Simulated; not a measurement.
Q: Charge is removed step by step from the 4d up level of Tc, starting from [Kr] 4d(up 5, down 0) 5s2. Code: a radial shooting solver on a logarithmic mesh with Libxc functionals. Model: scalar-relativistic Kohn-Sham, r2SCAN, spin-polarised, spherical densities, finite nucleus; meta-GGA in the generalised Kohn-Sham scheme; Fermi nuclear charge, rms radius 4.4112 fm. At the starting occupation the eigenvalue is -8.413 eV. Estimate the energy to remove one whole electron from this level, the eigenvalue at the end, and how far E(n) bends from a straight line.

A: Delta-SCF 13.380 eV; final eigenvalue -18.661 eV; the deviation from the straight line is -1.283 eV at 0.5 electron removed, the largest on the grid computed. Slater's transition state (half an electron removed) gives 13.302 eV. Integrating minus the eigenvalue over the occupation (Janak's theorem) gives 13.380 eV. In this scalar-relativistic scheme the density is built from large components alone, so the theorem holds only approximately. The mean slope of the eigenvalue, de/dn, is 10.2 eV per electron.

Cost: 9 timed runs behind this took 0.27 to 0.31 s of wall time each (median 0.28 s), on one thread (processor not recorded).
